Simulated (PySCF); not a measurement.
**A survey of ¹⁵N NMR shifts**

Fast rotation and ring inversion assumed for equivalent nuclei, one conformer, non-relativistic, no solvent. σ from GIAO-PBE0/pcSseg-1; coordinates at the GFN2-xTB level; PySCF 2.14.0 with density-fitted response routines.

Shieldings were converted by a linear fit to measured shifts: ¹⁵N: δ = -148.07 − 0.921σ (rms 6.3 ppm, 71 shifts vs CH3NO2, solution or neat liquid). A few per cent of atoms miss by over 2 rms, more outside the fitted compound classes.

Task: Give the ¹⁵N shifts of `C[C@H]1CC[Si]1(N)N`, `C=C[Si@H](CC)NC`.

Result: 
| compound | environment | δ (ppm) |
| --- | --- | --- |
| [CH3:1][C@H:2]1[CH2:3][CH2:4][Si:5]1([NH2:6])[NH2:7] | N6: nitrogen bonded to Si, 2 H | -370.4 |
| [CH3:1][C@H:2]1[CH2:3][CH2:4][Si:5]1([NH2:6])[NH2:7] | N7: nitrogen bonded to Si, 2 H | -378.4 |
| C=C[Si@H](CC)NC | nitrogen bonded to C, Si, H | -374.6 |

Task: Order these by ¹⁵N shift, lowest first.
A. C=CC[Si@H](O)CC#N
B. COc1ccn([SiH3])c1
C. C=CC[SiH2]N(C)C

Result: C (-381.6 ppm, nitrogen bonded to 2 C, Si), B (-260.9 ppm, pyrrole-type ring nitrogen), A (-122.5 ppm, nitrile nitrogen).

Cost: 5 timed runs behind this (PBE0/pcSseg-1 NMR shielding; inputs of 17 to 20 atoms) took 36 s to 1.9 min of wall time each (median 51 s), on one thread of various Arm Neoverse and Intel Xeon processors (where recorded). Some hosts were shared with other jobs.
